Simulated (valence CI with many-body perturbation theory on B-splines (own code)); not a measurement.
Hs⁹⁵⁺: one-electron terms

Calculated by valence CI with perturbative core correlation (CI+MBPT): three valence electrons over a frozen Dirac-Fock core [Ne], a basis of 11 s, 11 p, 10 d, 8 f, 5 g, 2 h functions for each j, with the one-electron correlation potential Σ1 (screened to all orders), the two-electron term Σ2, the three-electron term Σ3, Breit, model QED; selected single and double excitations, second order for the rest, scaled by the run's own slope (own B-spline code, finite nucleus).

No measured spectrum was set against this ion. As an estimate, large intervals hold to a few tenths of a per cent, small ones and those within an open d or f shell to about a per cent.

These are the spectroscopic orbitals of the CI (the correlating ones are not listed), shaped by the core and the other valence electrons. h is the expectation value of the core's Dirac-Fock operator, without the valence repulsion; Σ1 is computed up to l = 3 at one energy for each symmetry, that of its lowest orbital but kept below the first core excitation, so for empty shells it is not the orbital's own correlation shift; Breit and QED include the response of the core, and the two lowest orbitals of each symmetry also the frequency dependence of Breit exchange, which makes a step in that column.

| Orbital | h (hartree) | Σ1 (cm⁻¹) | Breit (cm⁻¹) | QED (cm⁻¹) | ⟨r⟩ (bohr) |
| --- | --- | --- | --- | --- | --- |
| 3s1/2 | -679.27 | -9990 | 214730 | 186843 | 0.1072 |
| 4s1/2 | -362.28 | -3335 | 80418 | 73623 | 0.2029 |
| 5s1/2 | -223.99 | -1527 | 37565 | 35709 | 0.3303 |
| 6s1/2 | -151.86 | -830 | 20755 | 19929 | 0.4888 |
| 7s1/2 | -109.62 | -502 | 12655 | 12222 | 0.6785 |
| 8s1/2 | -82.81 | -327 | 8279 | 8024 | 0.8994 |
| 3p1/2 | -668.45 | -13876 | 363011 | 46357 | 0.09881 |
| 4p1/2 | -357.9 | -4635 | 136177 | 17942 | 0.1956 |
| 5p1/2 | -221.84 | -2142 | 62783 | 8733 | 0.3237 |
| 6p1/2 | -150.65 | -1170 | 34760 | 4883 | 0.4830 |
| 7p1/2 | -108.88 | -709 | 21222 | 2998 | 0.6735 |
| 8p1/2 | -82.321 | -462 | 13897 | 1971 | 0.8952 |
| 3p3/2 | -575.37 | -8475 | 139557 | 44071 | 0.1173 |
| 4p3/2 | -320.01 | -3151 | 55922 | 18142 | 0.2206 |
| 5p3/2 | -202.94 | -1524 | 33753 | 9135 | 0.3552 |
| 6p3/2 | -139.93 | -855 | 19188 | 5222 | 0.5211 |
| 7p3/2 | -102.23 | -528 | 11930 | 3258 | 0.7183 |
| 8p3/2 | -77.916 | -349 | 7921 | 2168 | 0.9464 |
| 3d3/2 | -564.08 | -11792 | 134900 | -553 | 0.09882 |
| 4d3/2 | -315.72 | -3534 | 51509 | 578 | 0.2032 |
| 5d3/2 | -200.84 | -1608 | 25027 | 455 | 0.3388 |
| 6d3/2 | -138.75 | -879 | 14048 | 308 | 0.5056 |
| 7d3/2 | -101.5 | -535 | 8673 | 210 | 0.7037 |
| 3d5/2 | -546.29 | -8420 | 63312 | 7184 | 0.1039 |
| 4d5/2 | -308.04 | -2478 | 23087 | 3647 | 0.2095 |
| 5d5/2 | -196.89 | -1131 | 11714 | 1991 | 0.3465 |
| 6d5/2 | -136.46 | -621 | 6569 | 1186 | 0.5148 |
| 7d5/2 | -100.06 | -380 | 4058 | 759 | 0.7144 |
| 4f5/2 | -306.02 | -2618 | 5036 | -1032 | 0.1805 |
| 5f5/2 | -195.88 | -1290 | 3499 | -511 | 0.3180 |
| 6f5/2 | -135.88 | -731 | 2098 | -288 | 0.4869 |
| 7f5/2 | -99.7 | -454 | 1399 | -178 | 0.6870 |
| 4f7/2 | -302.68 | -2279 | 1889 | 778 | 0.1838 |
| 5f7/2 | -194.16 | -1109 | 1288 | 417 | 0.3218 |
| 6f7/2 | -134.88 | -625 | 731 | 249 | 0.4912 |
| 7f7/2 | -99.067 | -388 | 486 | 159 | 0.6919 |
| 5g7/2 | -194.01 |  | 120 | -303 | 0.2812 |
| 6g7/2 | -134.79 |  | 119 | -177 | 0.4508 |
| 7g7/2 | -99.006 |  | 89.4 | -112 | 0.6517 |
| 5g9/2 | -193 |  | 36.8 | 235 | 0.2836 |
| 6g9/2 | -134.2 |  | 36.1 | 137 | 0.4535 |
| 7g9/2 | -98.638 |  | 25.7 | 86.4 | 0.6547 |
| 6h9/2 | -134.19 |  |  |  | 0.4017 |
| 6h11/2 | -133.81 |  |  |  | 0.4037 |

Among the shells of the start configuration 3s2 3p1, Σ1 is largest in size for 3p1/2, where it is 0.0095 % of h.

Lowest root of each symmetry, sizes in configuration state functions:

```tsv
J	Parity	Roots	Reference	Variational	Second order	Change by selected CI (cm⁻¹)	Change by second order (cm⁻¹)
1/2	even	19	93	11232	6542	-14791	0
3/2	even	27	144	19424	16504	-10202	0
5/2	even	25	148	22793	17470	-10941	-1
7/2	even	15	110	19694	15722	-9651	-1
9/2	even	8	72	13513	6684	-8624	-2
11/2	even	2	30	7424	10971	-13136	-3
1/2	odd	19	94	11259	9199	-14821	0
3/2	odd	29	150	19720	16248	-12032	0
5/2	odd	24	149	21274	17093	-11947	0
7/2	odd	16	116	18397	22643	-12111	-1
9/2	odd	7	65	12427	19874	-7126	-1
11/2	odd	3	28	9104	17232	-10593	-2
```

Run time: the run behind this took 89 s (wall time) on one thread of Arm Neoverse V1. The host was shared, so the time is rough.
